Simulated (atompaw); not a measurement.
Logarithmic derivatives: Cm (Z = 96), PAW (atompaw)

| Quantity | Value |
| --- | --- |
| Element | Cm |
| Generator | atompaw 4.2.0.5 |
| Type | PAW |
| Functional | PBE |
| Relativity | scalar-relativistic |
| Frozen core | [Rn] 5f7 |
| Valence charge | 3 |
| Reference configuration | 6d2 7s1 7p0 |
| Partial waves | 7s (bound): rc 3.00 bohr; 7s channel at 2.6 Ry: rc 3.00 bohr; 7p (bound, empty): rc 3.00 bohr; 7p channel at 2.95 Ry: rc 3.00 bohr; 6d (bound): rc 2.85 bohr; 6d channel at 0.25 Ry: rc 3.00 bohr |
| Local potential | bessel scheme, radius 2.30 bohr |
| Core correction | smooth core density matched at 1.90 bohr |
| Augmentation charge | besselshape compensation charge, radius 2.50 bohr; PAW radius 3.00 bohr; waves and projectors: custom polynom gramschmidtortho |

The phase is arctan(r·u′/u) with u = r·R(r), unwrapped; energies in Ry, scanned from -2 to 5 Ry. A pole is an energy at which the radial function vanishes at the test radius. The pseudo phase is shifted by a multiple of π to meet the all-electron one at the reference energy, and phase errors are pseudo minus all-electron; the curves can meet again beyond the range given. Levels narrower than the energy grid can be missing from the lists of poles.

```
channel  radius (bohr)  reference energy (Ry)  poles, all-electron  poles, pseudo  unbroken range about the reference energy with phases within 0.05 rad  phase error 1 Ry above the reference energy (rad)
      s           3.02                  -0.31                 2.05           2.05                                                              below 4.7                                             -0.001
      p           3.02                  -0.08          -1.69, 3.86    -1.65, 3.86                                                             above -1.7                                             +0.001
      d           3.02                  -0.12                 0.78           0.79                                                              below 2.6                                             +0.000
```

Note: ghost states, extra bound levels that the all-electron valence spectrum of the same l lacks: s at -99.9 eV, p at -24.6 eV. A true bound ghost makes a file unfit for plane-wave use.

Phases in the p channel:

| E (Ry) | all-electron | pseudo |
| --- | --- | --- |
| -2.00 | 0.122 | 0.670 |
| -1.76 | -1.502 | -1.424 |
| -1.52 | -1.666 | -1.653 |
| -1.28 | -1.731 | -1.727 |
| -1.04 | -1.775 | -1.773 |
| -0.80 | -1.813 | -1.813 |
| -0.56 | -1.854 | -1.853 |
| -0.32 | -1.901 | -1.901 |
| -0.08 | -1.962 | -1.962 |
| 0.16 | -2.047 | -2.047 |
| 0.40 | -2.179 | -2.179 |
| 0.64 | -2.403 | -2.403 |
| 0.88 | -2.812 | -2.811 |
| 1.12 | -3.416 | -3.414 |
| 1.36 | -3.917 | -3.916 |
| 1.60 | -4.201 | -4.200 |
| 1.84 | -4.360 | -4.360 |
| 2.08 | -4.459 | -4.459 |
| 2.32 | -4.525 | -4.525 |
| 2.56 | -4.574 | -4.574 |
| 2.80 | -4.611 | -4.611 |
| 3.04 | -4.640 | -4.640 |
| 3.28 | -4.665 | -4.665 |
| 3.52 | -4.686 | -4.686 |
| 3.76 | -4.705 | -4.705 |
| 4.00 | -4.722 | -4.722 |
| 4.24 | -4.739 | -4.739 |
| 4.48 | -4.754 | -4.755 |
| 4.72 | -4.770 | -4.771 |
| 4.96 | -4.787 | -4.787 |

Cost: the atompaw run behind this needed 11 s of wall time on one thread (processor not recorded).
